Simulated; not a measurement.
Reaction (ligand exchange at the Si–C bond): `[SiH3]C1([SiH3])[SiH2]S1` + `CCCO` → `CCCO[SiH3]` + `[SiH3]C1[SiH2]S1`

Gas-phase electronic energies from the program, PBE0-D4/def2-TZVP geometries. CCSD(T)/CBS is the MP2 limit (def2-TZVPP, def2-QZVPP) plus CCSD(T) − MP2 in def2-TZVPP, frozen cores. Functionals use def2-TZVPP. One conformer a species, not always the lowest.

| level | ΔE (kJ/mol) |
| --- | --- |
| PBE-D4 | -59.1 |
| ωB97X-V | -72.5 |
| ωB97M-V | -70.1 |
| B2PLYP | -78.5 |

(1) What does CCSD(T)/CBS give? (An estimate is asked.)

Largest T1 diagnostic among the species: 0.013.

Answers

(1) The calculation gave: -67.5 kJ/mol. The listed levels differ from it by 8.4, -5.0, -2.6, -11.0 kJ/mol.

The D4 term adds +11.1 kJ/mol with B3LYP and +5.9 kJ/mol with PBE0; it sums over pairs of atoms, weighted by their polarisabilities, and B3LYP, whose exchange is more repulsive, gets the larger term. In def2-TZVPP, CCSD(T) changes the Hartree–Fock value by +27.1 kJ/mol (the triples alone add +4.7 kJ/mol) and MP2 changes it by +29.9 kJ/mol.

B3LYP here is the variant with VWN-RPA as its local correlation; programs differ in this.

CCSD(T)/CBS has its own doubt, a few kJ/mol and more with outer-core shells, so smaller differences from it don't rank the levels.

Wall times of runs on species here (10 to 15 atoms): PBE-D4/def2-TZVPP single point (4 runs), 2.6 to 4.8 s each; CCSD(T)/def2-TZVPP single point (4 runs), 83 s to 12 min each. They ran on 2 to 4 threads of Arm Neoverse V1 or Arm Neoverse V2 (where recorded). Some hosts were shared with other jobs. The program was a development build.
